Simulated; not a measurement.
CH2BF2+: where a starting geometry ends

The starting geometry of this gas-phase singlet was optimised with GFN2-xTB.

```yaml
atoms:
  - { symbol: C, position_ang: [-1.3841, -1.8446, -1.1853] }
  - { symbol: B, position_ang: [-2.4502, -0.9242, -0.6878] }
  - { symbol: F, position_ang: [-1.0432, -0.4948, -0.6321] }
  - { symbol: F, position_ang: [-3.4154, -0.2416, -0.3025] }
  - { symbol: H, position_ang: [-0.9223, -2.6139, -0.5599] }
  - { symbol: H, position_ang: [-1.0762, -1.8902, -2.2338] }
```

Where would you expect an optimisation with PBE0-D3(BJ)/def2-SVP to take it?

A bond breaks, leaving `[CH2+]B(F)F`. Distances that change by over a tenth: B2–F3 (1.47 → 1.29 Å). Contacts that open: C1–F3 (1.50 → 2.46 Å).

The energy falls by 0.50 eV over 14 steps:

| step | E − E(last) (eV) |
| --- | --- |
| 1 | 0.500 |
| 2 | 0.435 |
| 4 | 0.321 |
| 5 | 0.211 |
| 7 | 0.072 |
| 8 | 0.009 |
| 10 | 0.002 |
| 11 | 0.002 |
| 13 | 0.000 |
| 14 | 0.000 |

Final geometry (Å):

```xyz
6

C    -1.4188   -1.9981   -1.2481
B    -2.0205   -0.6521   -0.6097
F    -1.1600    0.2533   -0.2972
F    -3.3008   -0.6184   -0.4768
H    -1.1169   -2.8665   -0.6318
H    -1.2744   -2.1275   -2.3379
```

Frequencies at the end are all real (lowest 143 cm⁻¹). Run with an electronic-structure code, 59 s on 1 thread of AMD EPYC (Zen 3) (shared host).
